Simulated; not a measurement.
Geometry optimisation, DFT PBEsol, scalar-relativistic, plane waves, PAW.

The input (input.yaml):

```yaml
crystal:
  lattice:
    - [5.784133, 0.0, 0.0]
    - [2.892067, 5.009207, 0.0]
    - [0.0, 0.0, 17.722725]
  atoms:
    - { symbol: Ag, position: [0.16666668, 0.16666665, 0.05642473] }
    - { symbol: Ag, position: [0.66666672, 0.16666665, 0.05642473] }
    - { symbol: Ag, position: [0.16666668, 0.6666666, 0.05642473] }
    - { symbol: Ag, position: [0.66666672, 0.6666666, 0.05642473] }
    - { symbol: Ag, position: [-0.16666668, 0.3333333, 0.18966398] }
    - { symbol: Ag, position: [0.33333336, 0.3333333, 0.18966398] }
    - { symbol: Ag, position: [-0.16666668, 0.83333325, 0.18966398] }
    - { symbol: Ag, position: [0.33333336, 0.83333325, 0.18966398] }
    - { symbol: Ag, position: [0.0, 0.0, 0.32290323] }
    - { symbol: Ag, position: [0.50000004, 0.0, 0.32290323] }
    - { symbol: Ag, position: [0.0, 0.49999995, 0.32290323] }
    - { symbol: Ag, position: [0.50000004, 0.49999995, 0.32290323] }
    - { symbol: O, position: [0.66666672, 0.6666666, 0.40020512] }
    - { symbol: O, position: [0.66666672, 0.16666665, 0.40020512] }
    - { symbol: H, position: [0.71853275, 0.16666665, 0.45268012] }
basis:
  ecutwfc: 420.0
kpoints:
  mp_grid: { grid: [3, 3, 1] }
hamiltonian:
  xc: pbesol
scf:
  occupations: { method: gaussian, width: 0.15 }
  lower_state_search: "off"
relax:
  f_tol: 0.03
  max_steps: 60
  adjacent_minimum: "off"
  constraints: [{ sites: [0, 1, 2, 3] }]
```

Run as:

```bash
$ dft run input.yaml --threads 4 --pin off --max-ram 10240MiB --backend cpu --events-out ev --progress --plain --runs-dir out
```

Where does it end, and by what steps?

The forces met the threshold. Limits of this set-up: coarse k mesh, thin slab, slab without dipole correction, odd electron count without spin. After 10 steps the energy has fallen by 0.499 eV; H15 moved furthest, 0.95 Å.

```
step  energy less start (eV)  largest force component (eV/Å)  accepted
   0                  0.0000                           1.053       yes
   1                 -0.2036                           0.576       yes
   2                 -0.2990                           0.340       yes
   3                 -0.3595                           0.737       yes
   4                 -0.3977                           0.810       yes
   5                 -0.3689                           1.650        no
   6                 -0.4398                           0.361       yes
   7                 -0.4628                           0.324       yes
   8                 -0.4825                           0.474       yes
   9                 -0.4978                           0.116       yes
  10                 -0.4990                           0.027       yes
```

```xyz
15
Lattice="5.7841 0.0000 0.0000 2.8921 5.0092 0.0000 0.0000 0.0000 17.7227" Properties=species:S:1:pos:R:3
Ag 1.446 0.835 1.000
Ag 4.338 0.835 1.000
Ag 2.892 3.339 1.000
Ag 5.784 3.339 1.000
Ag -0.006 1.649 3.311
Ag 2.879 1.662 3.328
Ag 1.453 4.194 3.326
Ag 4.340 4.174 3.349
Ag 0.078 -0.041 5.588
Ag 2.886 0.103 5.689
Ag 1.478 2.501 5.569
Ag 4.252 2.469 5.585
O 5.782 3.313 6.774
O 4.699 0.717 7.215
H 5.147 1.513 7.585
```

Time of the run: 54 s on 4 threads of Intel(R) Xeon(R) 6975P-C (Granite Rapids), with other jobs on the host, peak memory 1.6 GiB.
